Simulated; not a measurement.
One change: `C=N[SiH](O)[GaH2]` becomes `C=N[SiH](N)O`.

PBE0-D4/def2-TZVP geometries, multiplicity 1. Each molecule was computed in one conformer, which needn't be the lowest.

Scalar relativity is left out up to krypton.

| property | `C=N[SiH](O)[GaH2]` |
| --- | --- |
| HOMO energy (ωB97M-V/def2-TZVPP) / eV | -8.86 |
| HOMO–LUMO gap (B3LYP/def2-TZVPP) / eV | 4.20 |
| LUMO energy (ωB97M-V/def2-TZVPP) / eV | -0.39 |
| HOMO energy (PBE/def2-TZVPP) / eV | -5.54 |
| HOMO–LUMO gap (ωB97M-V/def2-TZVPP) / eV | 8.47 |
| HOMO energy (B3LYP/def2-TZVPP) / eV | -6.57 |

**Question.** Give the same properties after the change, and the shifts. (An estimate is asked.)

**Answer.** The program gave:
```
                               property  `C=N[SiH](N)O`  shift
  HOMO energy (ωB97M-V/def2-TZVPP) / eV           -9.34  -0.48
  HOMO–LUMO gap (B3LYP/def2-TZVPP) / eV            5.77   1.57
  LUMO energy (ωB97M-V/def2-TZVPP) / eV            1.46   1.85
      HOMO energy (PBE/def2-TZVPP) / eV           -5.54   0.00
HOMO–LUMO gap (ωB97M-V/def2-TZVPP) / eV           10.80   2.33
    HOMO energy (B3LYP/def2-TZVPP) / eV           -6.76  -0.19
```

With PBE0 the HOMO falls by 0.22 eV and the LUMO rises by 1.37 eV, so the gap widens by about 1.59 eV. PBE moves the HOMO by 0.00 eV and ωB97M-V by -0.48 eV.

B3LYP here is the variant with VWN-RPA as its local correlation; programs differ in this.

Positive LUMOs are unbound, so they and the gaps depend on the basis.

Wall times of runs on species here (11 atoms): PBE0-D4/def2-TZVPP single point (2 runs), 2.7 to 6.5 s each on 2 to 4 threads; PBE0-D4/def2-TZVP vibrational analysis, 2.2 min on one NVIDIA H100 GPU, with 2 threads. They ran on AMD EPYC 7R13 or Intel Xeon Platinum 8259CL. The hosts and some GPUs were shared, and the program was a development build.
